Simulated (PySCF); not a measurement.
Two species compared at the same levels of theory.

First species: C8H8N2.
Bonds: C1–C2 (triple), C2–C3, C3–C4 (aromatic), C4–C5 (aromatic), C5–N6 (aromatic), N6–N7 (aromatic), N7–C8, C8–C9, C9–C10 (double), C3–N7 (aromatic). Hydrogens: H11 on C1; H12 on C4; H13 on C5; H14, H15 on C8; H16 on C9; H17, H18 on C10.

Second species: C₇H₁₁NS.
InChI=1S/C7H11NS/c1-3-7-6(8-2)4-5-9-7/h4-5,8H,3H2,1-2H3

Levels: PBE0/pcSseg-1 for dipole moment, HOMO energy, LUMO energy and HOMO–LUMO gap; GFN2-xTB for rotational constant A and rotational constant C. Geometries: GFN2-xTB. Each structure is a single optimised conformer of the isolated species, non-relativistic unless stated. Electronic properties by PySCF.

Dipoles, sizes and rotational constants follow the conformer. The torsions of the flexible species, by atom-mapped SMILES:
- `[CH:1]#[C:2][c:3]1[cH:4][cH:5][n:6][n:7]1[CH2:8][CH:9]=[CH2:10]`: N6–N7–C8–C9 -91°, N7–C8–C9–C10 -125°
- `[CH3:1][CH2:2][c:3]1[s:4][cH:5][cH:6][c:7]1[NH:8][CH3:9]`: C1–C2–C3–S4 -100°, C6–C7–N8–C9 -26°

```json
{"property": "dipole moment", "column X": "1.80 D", "column Y": "1.89 D"}
{"property": "HOMO energy", "column X": "-6.85 eV", "column Y": "-5.44 eV"}
{"property": "LUMO energy", "column X": "-0.69 eV", "column Y": "-0.02 eV"}
{"property": "HOMO–LUMO gap", "column X": "6.16 eV", "column Y": "5.42 eV"}
{"property": "rotational constant A", "column X": "1.866 GHz", "column Y": "1.660 GHz"}
{"property": "rotational constant C", "column X": "0.822 GHz", "column Y": "0.791 GHz"}
```

Which column belongs to which species?

Column X is the first species and column Y the second. The first has 18 atoms and 70 electrons, the second 20 and 76.

How does each property change from the first species to the second?

dipole moment +0.09 D; HOMO energy +1.41 eV; LUMO energy +0.67 eV; HOMO–LUMO gap -0.74 eV; rotational constant A -0.206 GHz; rotational constant C -0.031 GHz.

On the first: The dipole matches unit charges of opposite sign 0.37 Å apart (1 e·Å = 4.8032 D).

On the second: The dipole matches unit charges of opposite sign 0.39 Å apart (1 e·Å = 4.8032 D).

Time and hardware: of two timed runs behind this (PBE0/pcSseg-1 NMR shielding; inputs of 18 to 20 atoms), the shorter took 53 s of wall time and the longer 1.8 min, on one thread of Arm Neoverse V1 (where recorded). Some hosts were shared with other jobs, which can slow a run.
